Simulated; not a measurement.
Reactions of BF$_{4}$HSi (`FB[Si](F)(F)F`).

Calculated with an electronic-structure code (gas phase, PBE0-D4/def2-TZVP geometries, no zero-point term in ΔE). CCSD(T)/CBS adds triple-zeta CCSD(T) − MP2 to the extrapolated MP2 energy (def2 sets, frozen cores). This one scheme is used for every species. Functionals use def2-TZVPP. def2 core potentials past Kr. For Sn outer-core shells are correlated without core-valence functions, which leaves a few kJ/mol of doubt a bond. Each species was taken in one conformer, which may not be the lowest.

```tsv
reaction	B2PLYP (kcal/mol)	revPBE-D4 (kcal/mol)	CCSD(T)/def2-SVP (kcal/mol)	CCSD(T)/CBS(def2) (kcal/mol)
`FB[Si](F)(F)F` + `FCS` → `FBSCF` + `F[SiH](F)F`	-28.1	-26.5	-29.4	-28.1
`FB[Si](F)(F)F` + `N[CH2][SnH3]` → `FBN[CH2][SnH3]` + `F[SiH](F)F`	-44.3	-40.8	-47.0	-43.8
`FB[Si](F)(F)F` + CH₃OH → `CO[Si](F)(F)F` + `BF`	-36.3	-30.2	-34.9	-36.3
`FB[Si](F)(F)F` + `B[SiH2]O` → `B[SiH2]OBF` + `F[SiH](F)F`	-47.0	-41.3	-50.8	-46.2
```

Largest T1 diagnostic: 0.013, for `BF`.

Wall times of runs on species here: CCSD(T)/def2-TZVPP single point (11 runs), 0.8 s to 12 min each. They ran on 2 to 4 threads of various Arm Neoverse and Intel Xeon processors (where recorded). Some shared hosts; development build.
